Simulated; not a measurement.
Neutral silver, configuration [Kr] 4d10 5s1.

Calculated with a radial shooting solver on a logarithmic mesh with Libxc functionals: scalar-relativistic Kohn-Sham, LDA (Slater exchange, Perdew-Wang correlation), spin-polarised, spherical densities, finite nucleus; open shells are filled with parallel spins first (spin-orbit coupling, left out, can overturn this in heavy ions); Fermi nuclear charge, rms radius 4.5454 fm.

Energy parts (eV):
part                       energy
total                 -144520.520
kinetic                150093.413
electron-nucleus      -349459.787
Hartree                 58767.929
exchange-correlation    -3922.075

Orbitals (lengths in bohr, moments of r in powers of bohr; <r^-3> diverges for s and p1/2; r(max) is where P^2 peaks):
orbital	occ.	eigenvalue (eV)	<r^-3>	<1/r>	r(max)	<r^2>
1s up	1	-25297.69	-	49.38	0.02018	0.001311
1s down	1	-25297.67	-	49.38	0.02018	0.001311
2s up	1	-3725.643	-	11.22	0.1141	0.02150
2s down	1	-3725.643	-	11.22	0.1141	0.02150
2p up	3	-3344.139	3774	10.84	0.09116	0.01692
2p down	3	-3344.136	3774	10.84	0.09116	0.01692
3s up	1	-682.4993	-	3.938	0.3330	0.1560
3s down	1	-682.4878	-	3.938	0.3330	0.1560
3p up	3	-557.1693	674.3	3.754	0.3261	0.1574
3p down	3	-557.1581	674.4	3.754	0.3261	0.1574
3d up	5	-358.8486	92.20	3.529	0.2734	0.1427
3d down	5	-358.8414	92.20	3.529	0.2734	0.1427
4s up	1	-95.0326	-	1.518	0.8213	0.9425
4s down	1	-95.0254	-	1.518	0.8213	0.9418
4p up	3	-58.6372	112.6	1.361	0.8753	1.151
4p down	3	-58.6132	112.7	1.362	0.8753	1.148
4d up	5	-7.7117	8.399	0.9646	1.038	2.557
4d down	5	-7.5273	8.547	0.9735	1.036	2.482
5s up	1	-4.9813	-	0.4136	2.491	11.08
5s down	0	-4.3294	-	0.4116	2.475	11.43

The highest occupied level is 5s up at -4.981 eV. The spin density at the nucleus is 17.72 e/bohr^3 (1s 0.08, 2s 0.04, 3s -0.01, 4s -0.06, 5s 17.68). The density falls to 0.001 e/bohr^3 at r = 4.25 bohr. The electron density at the nucleus is 1.487e+05 e/bohr^3 (large components only). Summed over all electrons, <r^2> = 47.89 bohr^2, which gives a Langevin (diamagnetic) susceptibility term of -37.9 x 10^-6 cm^3/mol.

The run behind this needed 2.4 s (wall time) on one thread (processor not recorded).
